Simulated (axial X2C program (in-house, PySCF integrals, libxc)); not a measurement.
Low determinants of SgF at the PBE0 level, scalar-relativistic

Computed with an axial X2C code built on PySCF integrals. Spin-free means the one-electron spin-free X2C Hamiltonian. Basis: Sg dyall-v3z [15s16p12d9f2g], F dyall-v3z [6s5p2d1f] (cores contracted in-house); Gaussian nuclei, density fitting, unrestricted open shells. Masses: Sg 269 u (mass number), F 18.998 u.

Search at 1.905 Å (vertical energies from the lowest determinant):

```tsv
ΔE (eV)	state	electrons beyond evenly filled partner blocks	electrons in σ, π, δ, φ
0.00	M_S = 3/2, Λ = 1	π+α, δ+α, δ-α	40 45 22 8
0.42	M_S = 3/2, Λ = 2	π+α, π-α, δ+α	40 46 21 8
0.61	M_S = 1/2, Λ = 1	π+β, δ+α, δ-α	40 45 22 8
0.63	M_S = 5/2, Λ = 0	σα, π+α, π-α, δ+α, δ-α	39 46 22 8
0.95	M_S = 3/2, Λ = 0	σα, δ+α, δ-α	41 44 22 8
1.05	M_S = 1/2, Λ = 2	π+α, π-α, δ+β	40 46 21 8
1.23	M_S = 1/2, Λ = 0	σβ, δ+α, δ-α	41 44 22 8
```

Lowest determinant, M_S = 3/2, Λ = 1 (beyond evenly filled blocks: π+α, δ+α, δ-α): Re = 1.884 Å, ωe = 685.9 cm⁻¹.

The determinant in row 2 of the search, M_S = 3/2, Λ = 2 (beyond evenly filled blocks: π+α, π-α, δ+α), was followed along the bond at PBE0; measured from the minimum of the lowest determinant it gives:

Te = 0.408 eV (3287 cm⁻¹), Re = 1.938 Å, ωe = 639.2 cm⁻¹.

**Question.** Compare the bond of the determinant in row 2 with that of the lowest one.

**Answer.** At PBE0 its Re is 0.054 Å longer and its force constant, which goes as ωe², is 0.87 times that of the lowest determinant. T0 ≈ Te + Δωe/2 = 3287 + (-23) = 3264 cm⁻¹.

The search compares states at one distance, so a state with another bond length can lie lower; it is not exhaustive and yields mostly the lowest determinant of each block pattern, so other components and higher states of one pattern are missing. These are energies of single determinants, not of spin-adapted states; PBE0 term energies can be off by some tenths of an eV, and the functional has no current term. The lowest determinant need not be the ground state where others lie within half an eV. Spin–orbit coupling is large for these atoms, so the spin-free order is a model.

Time and hardware: 3 timed runs behind this (inputs of 2 atoms) needed 12 s to 2.3 min of wall time each, on one thread of Arm Neoverse N1. The hosts were shared, so the times are rough.
